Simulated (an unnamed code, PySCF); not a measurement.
This PySCF input computes a PBE/def2-TZVPD energy:

```python
from pyscf import gto, scf, dft

mol = gto.M(
    atom='''
    Si   -0.04185350    0.73400620    0.53857384
    O    -1.10443199   -0.51229067    0.62940057
    C    -2.01919452   -0.85599893   -0.40089755
    O     1.10350696    0.52851328   -0.61749730
    C     2.09575939   -0.48675816   -0.58434460
    H     0.57680673    0.78831211    1.87917769
    H    -0.73468714    1.98051711    0.15243866
    H    -1.50218703   -1.31825501   -1.24601436
    H    -2.73649112   -1.56845842    0.00576365
    H    -2.56327593    0.02268198   -0.76177925
    H     1.66099925   -1.46691569   -0.79759249
    H     2.84066119   -0.25842512   -1.34623147
    H     2.59213409   -0.52878211    0.39043049
    ''',
    basis='def2-tzvpd',
    charge=0,
    spin=0,
    verbose=4,
)

mf = dft.RKS(mol, xc='pbe').density_fit(auxbasis='def2-universal-jkfit')
mf.grids.level = 3
mf.conv_tol = 1e-9
mf.max_cycle = 100
mf.max_memory = 1500
mf.kernel()
if not mf.converged:
    mf = mf.newton()
    mf.kernel(mf.make_rdm1())
mf.analyze()
```

### Question
Write an input for the same energy in the unnamed code and say what it gives.

### Answer

Unnamed-code input:
```yaml
crystal:
  periodic: [false, false, false]
  atoms:
    - {symbol: Si, position_ang: [-0.04185350, 0.73400620, 0.53857384]}
    - {symbol: O, position_ang: [-1.10443199, -0.51229067, 0.62940057]}
    - {symbol: C, position_ang: [-2.01919452, -0.85599893, -0.40089755]}
    - {symbol: O, position_ang: [1.10350696, 0.52851328, -0.61749730]}
    - {symbol: C, position_ang: [2.09575939, -0.48675816, -0.58434460]}
    - {symbol: H, position_ang: [0.57680673, 0.78831211, 1.87917769]}
    - {symbol: H, position_ang: [-0.73468714, 1.98051711, 0.15243866]}
    - {symbol: H, position_ang: [-1.50218703, -1.31825501, -1.24601436]}
    - {symbol: H, position_ang: [-2.73649112, -1.56845842, 0.00576365]}
    - {symbol: H, position_ang: [-2.56327593, 0.02268198, -0.76177925]}
    - {symbol: H, position_ang: [1.66099925, -1.46691569, -0.79759249]}
    - {symbol: H, position_ang: [2.84066119, -0.25842512, -1.34623147]}
    - {symbol: H, position_ang: [2.59213409, -0.52878211, 0.39043049]}
basis:
  gaussian:
    orbitals: def2-TZVPD
hamiltonian:
  xc: {name: PBE}
output: {forces: true}
```
It gives -520.70479 Eh, and PySCF -520.70494 Eh, a difference of 0.15 mEh, from the treatment of integrals and grids.
